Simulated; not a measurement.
Start from `C[SiH2][AlH][S][AlH2]` and change one atom or group to get `C[SiH2][AlH][F]`.

PBE0-D4/def2-TZVP geometries, multiplicity 1. Each molecule was computed in one conformer, which needn't be the lowest.

| property | `C[SiH2][AlH][S][AlH2]` |
| --- | --- |
| size of the dipole moment (ωB97M-V/def2-TZVPP) / D | 1.48 |
| HOMO–LUMO gap (ωB97M-V/def2-TZVPP) / eV | 8.97 |
| LUMO energy (PBE0/def2-TZVPP) / eV | -1.91 |
| HOMO energy (PBE/def2-TZVPP) / eV | -6.22 |
| size of the dipole moment (B3LYP/def2-TZVPP) / D | 1.49 |
| HOMO energy (ωB97M-V/def2-TZVPP) / eV | -9.24 |

(1) What does the change do to each property? (Best estimate.)

Answers

(1) The program gave:
```
                                          property  `C[SiH2][AlH][F]`  shift
size of the dipole moment (ωB97M-V/def2-TZVPP) / D               2.18   0.70
           HOMO–LUMO gap (ωB97M-V/def2-TZVPP) / eV               9.50   0.53
                LUMO energy (PBE0/def2-TZVPP) / eV              -1.67   0.24
                 HOMO energy (PBE/def2-TZVPP) / eV              -6.40  -0.18
  size of the dipole moment (B3LYP/def2-TZVPP) / D               2.23   0.74
             HOMO energy (ωB97M-V/def2-TZVPP) / eV              -9.52  -0.28
```

With PBE0 the HOMO falls by 0.24 eV and the LUMO rises by 0.24 eV, so the gap widens by about 0.48 eV. PBE moves the HOMO by -0.18 eV and ωB97M-V by -0.28 eV. The zero-point energy changes by -37.1 kJ/mol with -9 modes. Dipoles are sizes alone; their direction can turn.

B3LYP here is the variant with VWN-RPA as its local correlation; programs differ in this.

Wall-clock times of runs on species here (10 to 13 atoms): PBE0-D4/def2-TZVPP single point (2 runs), 4.1 to 6 s each; B97M-V/def2-TZVPP single point (2 runs), 13 to 14 s each; wB97M-V/def2-TZVPP single point (2 runs), 17 to 20 s each; PBE0-D4/def2-TZVP relaxation (2 runs), 28 s to 2.5 min each; PBE0-D4/def2-TZVP vibrational analysis (2 runs), 2.8 to 4.6 min each. They ran on 2 to 4 threads of Arm Neoverse V1. The hosts were shared, and the program was a development build.
